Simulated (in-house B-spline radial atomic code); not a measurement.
## Ionising the seaborgium ion Sg⁸⁺ with different functionals

Computed with a B-spline radial code for spherical atoms: scalar-relativistic (spin-free X2C) Hamiltonian, Fermi nucleus of rms radius 5.96664 fm, spin-polarised at highest spin, spherical fractional occupations for the functionals, the average over the highest-spin determinants for Hartree-Fock. The ionisation energy is the difference of two self-consistent energies, [Rn] 5f12 → [Rn] 5f11, without Breit or QED terms; ε is the level of the shell that loses the electron (its least bound occupied spin orbital). There is no spin-orbit coupling in this Hamiltonian.

Hybrids are left out here: with spherical fractional occupations of an open shell their exact exchange keeps a self-interaction that integer-occupation calculations don't have.

| method | rung | ΔSCF (eV) | -ε(5f) (eV) |
| --- | --- | --- | --- |
| Hartree-Fock | Hartree-Fock | 151.39 | 154.39 |
| LDA VWN5 | LDA | 154.25 | 142.70 |
| LDA PW92 | LDA | 154.24 | 142.69 |
| LDA exchange-only | LDA | 151.99 | 140.48 |
| PBE | GGA | 153.94 | 142.40 |
| PBEsol | GGA | 153.98 | 142.44 |
| BLYP | GGA | 153.58 | 142.05 |
| RPBE | GGA | 153.90 | 142.36 |
| PW91 | GGA | 154.03 | 142.49 |
| BP86 | GGA | 154.04 | 142.50 |
| AM05 | GGA | 154.06 | 142.50 |
| OLYP | GGA | 154.79 | 143.21 |
| TPSS | meta-GGA | 153.84 | 142.31 |
| SCAN | meta-GGA | 153.88 | 142.42 |
| r2SCAN | meta-GGA | 154.15 | 142.70 |
| M06-L | meta-GGA | 154.18 | 142.72 |
| revTPSS | meta-GGA | 153.87 | 142.34 |

(1) How do they compare with the NIST value?

Answers

(1) NIST lists 152 eV ± 2.2 (tabulated theory, ground level to ground level). Errors run from -0.61 to +2.79 eV; all lie within about twice that uncertainty, so the table can't rank the methods. Hartree-Fock also lacks correlation.

Run times: 17 timed runs behind this took 0.27 to 0.56 s of wall time each (median 0.31 s), on one thread (processor not recorded).
